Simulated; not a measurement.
Gas-phase electronic energies from the program, PBE0-D4/def2-TZVP geometries. CCSD(T)/CBS is the MP2 limit (def2-TZVPP, def2-QZVPP) plus CCSD(T) − MP2 in def2-TZVPP, frozen cores. DFT in def2-TZVPP. Elements past krypton have def2 core potentials. For Ga, Sn outer-core shells are correlated without core-valence functions, which leaves a few kJ/mol of doubt a bond. Scalar relativity is left out up to krypton. Each species was taken in one conformer, which may not be the lowest. Close contacts that the SMILES don't draw, and that count in the energies: Ga···S 2.62 Å in `S[CH2][GaH2]`.

`[CH3][AlH][SiH2][SnH3]` + `S[CH2][GaH2]` → `S[SiH2][SnH3]` + `[CH3][AlH][CH2][GaH2]`  (redistribution)

```csv
level,ΔE (eV)
r2SCAN-D4,-1.08
B2PLYP,-1.14
PBE,-0.95
PBE0,-1.02
MP2/def2-TZVPP,-1.18
CCSD/def2-TZVPP,-1.11
CCSD(T)/def2-TZVPP,-1.08
SCS-MP2/def2-QZVPP,-1.19
```

Task: What does CCSD(T)/CBS give? (Best estimate.)

Result: The calculation gave: -1.11 eV. The listed levels differ from it by 0.03, -0.03, 0.16, 0.09, -0.07, 0.00, 0.03, -0.08 eV.

Largest T1 diagnostic among the species: 0.013.

From PBE to PBE0 (25 % exact exchange), in def2-TZVPP and without D4, ΔE moves by −0.07 eV. In def2-TZVPP, CCSD(T) changes the Hartree–Fock value by +0.18 eV (the triples alone add +0.03 eV) and MP2 changes it by +0.08 eV.

CCSD(T)/CBS has its own doubt, a few kJ/mol and more with outer-core shells, so smaller differences from it don't rank the levels.

Wall-clock times of runs on species here (8 to 13 atoms): PBE0-D4/def2-TZVPP single point (4 runs), 3.3 to 4.8 s each on 2 to 4 threads; CCSD(T)/def2-TZVPP single point (4 runs), 6.5 s to 4.1 min each on 2 to 4 threads, plus one NVIDIA H100 GPU for one of the runs. They ran on various AMD EPYC and Arm Neoverse processors. The hosts and some GPUs were shared with other jobs. The program was a development build.
